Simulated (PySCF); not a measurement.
# Computed structure and properties of Tl(CH3)2(OH)

System: Tl(CH3)2(OH) (singlet); start: displaced along the imaginary mode (C1). Method: PySCF 2.14.0, RKS PBE, Tl def2-SVP with ECP60, C def2-SVP, H def2-SVP, O def2-SVP; non-relativistic Hamiltonian with scalar-relativistic core potentials where named; density fitting; no spin-orbit coupling.

Input of the relaxation:

```python
mol = gto.M(atom='''
Tl     0.03460     0.05947     0.02083
C      2.19355    -0.45862     0.04482
H      2.45914    -0.71786    -0.99847
H      2.80250     0.39180     0.40116
H      2.32269    -1.34304     0.69551
C     -1.49284     1.66710     0.03543
H     -1.86492     1.76930    -1.00235
H     -2.31152     1.32849     0.69634
H     -1.05964     2.61970     0.39007
O     -1.05017    -1.77645    -0.36854
H     -1.06122    -2.33830     0.47518''',
    basis={'Tl': 'def2-SVP', 'C': 'def2-SVP', 'H': 'def2-SVP', 'O': 'def2-SVP'},
    ecp={'Tl': 'def2-SVP'},
    charge=0, spin=0)
mf = dft.RKS(mol, xc='PBE')
mf.grids.atom_grid = (50, 194)
mf = mf.density_fit()  # fitting sets: Tl def2-universal-JKFIT, C def2-universal-JKFIT, H def2-universal-JKFIT, O def2-universal-JKFIT
mf.conv_tol = 1e-08; mf.max_cycle = 55
mf.kernel(dm0)  # dm0: converged density of the start geometry
# quasi-Newton relaxation in Cartesian coordinates to a largest gradient under 0.00045 Eh/bohr, steps kept in the point group
```

Run from Python with OMP_NUM_THREADS=2; the lines above give its settings. Where DIIS fails, smearing, a level shift and second-order steps follow.
It took 2.6 min on 2 threads of Arm Neoverse V1, with other jobs on the host, from the converged density of the start.

Course of the relaxation:

| step | energy above end (eV) | largest force component within the symmetry (eV/Å) |
| --- | --- | --- |
| 0 | 0.1930 | 1.317 |
| 1 | 0.1390 | 0.357 |
| 2 | 0.1281 | 0.680 |
| 3 | 0.1126 | 0.781 |
| 4 | 0.0823 | 0.583 |
| 5 | 0.0582 | 0.213 |
| 6 | 0.0490 | 0.585 |
| 7 | 0.0335 | 0.555 |
| 12 | 0.0009 | 0.041 |
| 13 | 0.0002 | 0.124 |
| 14 | -0.0001 | 0.018 |
| 15 | -0.0001 | 0.046 |
| 16 | -0.0001 | 0.027 |
| 17 | 0.0000 | 0.014 |
(The steps between are left out.)

Relaxed geometry (C1):

```xyz
11

Tl    0.0261    0.1030    0.0469
C     2.1604   -0.5015    0.0566
H     2.4827   -0.6099   -0.9963
H     2.7609    0.2805    0.5566
H     2.2552   -1.4661    0.5876
C    -1.5028    1.6923   -0.0070
H    -1.9244    1.6989   -1.0293
H    -2.2832    1.3999    0.7184
H    -1.0740    2.6793    0.2416
O    -1.2434   -1.6364    0.1107
H    -0.6853   -2.4384    0.1044
```

```json
{"contact": "Tl1–C2 (CH3)", "Å": "2.218"}
{"contact": "Tl1–C6 (CH3)", "Å": "2.206"}
{"contact": "Tl1–O10 (OH)", "Å": "2.154"}
```

On the finer grid (75, 302):

```yaml
HOMO: -5.31 eV
LUMO: -1.36 eV
Dipole_about_the_centre_of_mass: 2.78 D
Set_of_Mulliken_populations_of_Tl1_outside_the_core_potential: s 3.40, p 7.15, d 10.12
D3_BJ_dispersion_energy_not_in_the_energies: -0.173 eV
```

```json
{"atom": "Tl1", "Mulliken (e)": "0.33", "Löwdin (e)": "0.36", "spin (e)": "0.00"}
{"atom": "C2", "Mulliken (e)": "-0.25", "Löwdin (e)": "-0.22", "spin (e)": "0.00"}
{"atom": "H3", "Mulliken (e)": "0.07", "Löwdin (e)": "0.05", "spin (e)": "0.00"}
{"atom": "H4", "Mulliken (e)": "0.07", "Löwdin (e)": "0.05", "spin (e)": "0.00"}
{"atom": "H5", "Mulliken (e)": "0.07", "Löwdin (e)": "0.05", "spin (e)": "0.00"}
{"atom": "C6", "Mulliken (e)": "-0.24", "Löwdin (e)": "-0.21", "spin (e)": "0.00"}
{"atom": "H7", "Mulliken (e)": "0.07", "Löwdin (e)": "0.05", "spin (e)": "0.00"}
{"atom": "H8", "Mulliken (e)": "0.08", "Löwdin (e)": "0.06", "spin (e)": "0.00"}
{"atom": "H9", "Mulliken (e)": "0.07", "Löwdin (e)": "0.04", "spin (e)": "0.00"}
{"atom": "O10", "Mulliken (e)": "-0.44", "Löwdin (e)": "-0.28", "spin (e)": "0.00"}
{"atom": "H11", "Mulliken (e)": "0.15", "Löwdin (e)": "0.06", "spin (e)": "0.00"}
```

No frequency check is given here.

Taking off one CH3 (charge -1, singlet; the rest: singlet) in vacuum, both parts rigid, costs 11.14 eV; the small basis without counterpoise inflates it. Most of it is the attraction of opposite charges; other ways to part are cheaper, and one spin state was tried for the rest.

Rigid scan of CH3 along the line from its metal, all other atoms held (where the atom bridges, its other bond changes as well):

distance to C2 (Å), energy (eV) and a bar:
```
     1.92      0.737 #########
     2.02      0.281 ###
     2.12      0.061 #
     2.22      0.000 
     2.32      0.044 #
     2.42      0.156 ##
     2.62      0.489 ######
     2.92      1.068 #############
     3.32      1.766 ######################
     3.82      2.407 ##############################
```

Taking off one OH (charge -1, singlet; the rest: singlet) in vacuum, both parts rigid, costs 9.64 eV; the small basis without counterpoise inflates it. Most of it is the attraction of opposite charges; other ways to part are cheaper, and one spin state was tried for the rest.

Rigid scan of OH along the line from its metal, all other atoms held (where the atom bridges, its other bond changes as well):

| distance to O10 (Å) | energy (eV) |
| --- | --- |
| 1.85 | 1.011 |
| 1.95 | 0.378 |
| 2.05 | 0.080 |
| 2.15 | 0.000 |
| 2.25 | 0.062 |
| 2.35 | 0.211 |
| 2.55 | 0.638 |
| 2.85 | 1.341 |
| 3.25 | 2.140 |
| 3.75 | 2.860 |

One start shape was tried, so this needn't be the lowest isomer.
